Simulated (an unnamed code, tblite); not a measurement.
Forces on B3C2 at its PBE0-D4/def2-SVP geometry. Total charge 0; doublet.

The xTB rows come from tblite. At PBE-D4/def2-TZVP the charge 0 doublet is spin-contaminated (final ⟨S²⟩ up to 1.10, 0.75 for a pure state). Another isomer (doublet) lies 0.27 eV lower at PBE0-D4/def2-TZVP; other spin states weren't run for this one.

GFN1-xTB (tblite), largest force 2.20 eV/Å:

```xyz
5
positions Å, forces eV/Å
B     0.762    0.103    0.830    0.723   -0.332    0.046
B    -0.101   -0.325   -0.649   -0.327   -0.921   -1.869
B     1.395   -0.833   -0.252   -0.522    0.609    0.605
C    -0.610    0.610    0.535    0.019    1.098    1.911
C    -1.446    0.445   -0.464    0.107   -0.453   -0.693
```

GFN2-xTB (tblite), largest force 3.10 eV/Å:

```
B 0.859 -0.810 -0.670
B 1.617 -1.541 -1.294
B -2.287 1.774 1.123
C 0.457 0.337 0.972
C -0.646 0.241 -0.131
```

PBE-D4/def2-TZVP (unnamed code), largest force 0.61 eV/Å:

```
B 0.242 -0.215 -0.167
B 0.416 -0.148 0.099
B -0.517 0.311 0.099
C 0.194 0.094 0.329
C -0.335 -0.042 -0.360
```

Wall-clock with 5 atoms in the input: PBE-D4/def2-TZVP single point in the unnamed code, 2.1 s on 4 threads, on Arm Neoverse V2. Time covers all that its run computed. The hosts were shared, and the unnamed code was a development build.
